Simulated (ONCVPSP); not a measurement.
# Configuration tests for berkelium (ONCV)

Bk, optimised norm-conserving Vanderbilt (ONCV), made with ONCVPSP 4.0.1 (BLYP, scalar-relativistic). Core [Xe] 4f14 5d10, reference 5f9 6s2 6p6 7s2. Waves: 6s+7s: rc 2.55 bohr, ncon 4, nbas 8, qcut 4.4 1/bohr, 2 projectors; 6p: rc 2.40 bohr, ncon 3, nbas 7, qcut 6.1 1/bohr, 2 projectors, debl 2.2 Ha; d scattering state at 0.24 Ha: rc 2.55 bohr, ncon 4, nbas 7, qcut 3.8 1/bohr, 2 projectors, debl 0.7 Ha; 5f: rc 1.45 bohr, ncon 3, nbas 7, qcut 14.1 1/bohr, 2 projectors, debl 2.8 Ha. Local part: polynomial inside 1.20 bohr (lpopt 2, dvloc0 0 Ha). Core correction: Teter function, fcfact 3, rcfact 1.05.

In the d channel the program set the typed energies aside and used 0.050, 0.750 Ha.

Energies are relative to the spin-unpolarised reference configuration 5f9 6s2 6p6 7s2; without spin polarisation the order of configurations can differ from experiment. Not all tests gave a result: 1 of 4 tests not solved or not reliable.

```json
{"valence configuration": "5f9 6s2 6p6 7s1", "charge": "+1", "ΔE all-electron (eV)": "6.511", "error AE − PS (meV)": "-4.6"}
{"valence configuration": "5f9 6s2 6p6 7s0", "charge": "+2", "ΔE all-electron (eV)": "18.821", "error AE − PS (meV)": "-13"}
{"valence configuration": "5f8 6s2 6p6 6d1 7s1", "charge": "+1", "ΔE all-electron (eV)": "11.281", "error AE − PS (meV)": "+34"}
```

Levels in the configuration 5f9 6s2 6p6 7s1:

```
level  all-electron (eV)  pseudo (eV)
   5f             -9.896       -9.903
   6s            -60.864      -60.855
   6p            -30.114      -30.106
   7s             -9.310       -9.309
```

Note: no bound ghost flagged; GHOST(+) flagged for s at 35.5 eV.

Timing: the ONCVPSP run behind this took 7.9 s on one thread (processor not recorded).
